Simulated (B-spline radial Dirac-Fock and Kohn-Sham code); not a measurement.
Electron momentum distribution of Hs⁸⁶⁺: Compton profiles

System: Hs⁸⁶⁺, configuration [Ar] 3d4 (predicted ground configuration).

Calculated with a B-spline atomic structure program, using the impulse approximation on Dirac-Fock densities. pz is in atomic units of momentum; subshell profiles are per electron, for a selection of subshells; open shells are spread over both j values by their weights.

| pz | J total | J 1s1/2 | J 2s1/2 | J 3p1/2 | J 3d5/2 |
| --- | --- | --- | --- | --- | --- |
| 0 | 0.4474 | 0.00560 | 0.0204 | 0.0249 | 0.0192 |
| 1.2 | 0.4462 | 0.00560 | 0.0204 | 0.0249 | 0.0192 |
| 1.4 | 0.4457 | 0.00560 | 0.0203 | 0.0249 | 0.0192 |
| 1.6 | 0.4452 | 0.00560 | 0.0203 | 0.0249 | 0.0192 |
| 1.8 | 0.4446 | 0.00560 | 0.0203 | 0.0249 | 0.0192 |
| 2 | 0.4440 | 0.00559 | 0.0203 | 0.0249 | 0.0192 |
| 2.5 | 0.4420 | 0.00559 | 0.0202 | 0.0249 | 0.0192 |
| 3 | 0.4396 | 0.00559 | 0.0201 | 0.0249 | 0.0192 |
| 4 | 0.4334 | 0.00558 | 0.0198 | 0.0248 | 0.0192 |
| 5 | 0.4254 | 0.00558 | 0.0195 | 0.0246 | 0.0192 |
| 7 | 0.4041 | 0.00555 | 0.0187 | 0.0240 | 0.0192 |
| 10 | 0.3604 | 0.00551 | 0.0171 | 0.0219 | 0.0188 |
| 15 | 0.2733 | 0.00539 | 0.0138 | 0.0157 | 0.0169 |
| 20 | 0.1963 | 0.00524 | 0.0103 | 0.00892 | 0.0132 |
| 30 | 0.1067 | 0.00484 | 0.00471 | 0.00193 | 0.00558 |
| 40 | 0.06394 | 0.00435 | 0.00183 | 0.000951 | 0.00185 |
| 60 | 0.02581 | 0.00331 | 0.000499 | 0.000781 | 0.000196 |
| 100 | 0.007158 | 0.00171 | 0.000406 | 0.000204 | 4.98e-06 |

J(0) = 0.4474. The 3p3/2 subshell gives the largest part, 26 %.

Mean momentum ⟨p⟩ by subshell (a.u.): 1s1/2 159, 2s1/2 56.5, 2p1/2 72.0, 2p3/2 50.5, 3s1/2 28.1, 3p1/2 33.1, 3p3/2 26.9, 3d3/2 32.0, 3d5/2 30.4.
